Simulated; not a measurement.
One group Y is varied and pulled off as a radical: Y-SnCl3. Isolated molecules, 0 K electronic values unless said otherwise. Each species was relaxed from one start; no search for lower structures was made at this level. In the def2 sets, heavy atoms carry core potentials. Strings in code marks are SMILES.

These are CAM-B3LYP-D3(BJ)/def2-TZVP // PBE0-D3(BJ)/def2-SVP in values and carry that method's errors.

| species | LUMO (eV) | HOMO–LUMO gap (eV) | dipole moment (D) |
|---|---|---|---|
| Y = ethyl (`C[CH2][Sn]([Cl])([Cl])[Cl]`) | -1.20 | 8.82 | 3.92 |
| Y = isopropyl (`[Cl][Sn]([Cl])([CH](C)C)[Cl]`) | -1.19 | 8.49 | 4.20 |
| Y = tert-butyl (`C[C](C)(C)[Sn]([Cl])([Cl])[Cl]`) | -1.21 | 8.21 | 4.40 |
| Y = vinyl | -1.26 | 9.13 | 3.68 |
| Y = allyl (`[Cl][Sn]([Cl])([Cl])[CH2]C=C` (C–C–C–Sn torsion 99°)) | -1.42 | 7.58 | – |
| Y = benzyl (`c1c(cccc1)[CH2][Sn]([Cl])([Cl])[Cl]` (Sn–C–C–C torsion 89°)) | -1.39 | 7.04 | – |
| Y = phenyl (`[Sn]([c]1ccccc1)([Cl])([Cl])[Cl]`) | -1.20 | 8.08 | 4.47 |
| Y = trifluoromethyl (`[Cl][Sn]([Cl])([C](F)(F)F)[Cl]`) | -2.01 | 8.78 | 0.48 |
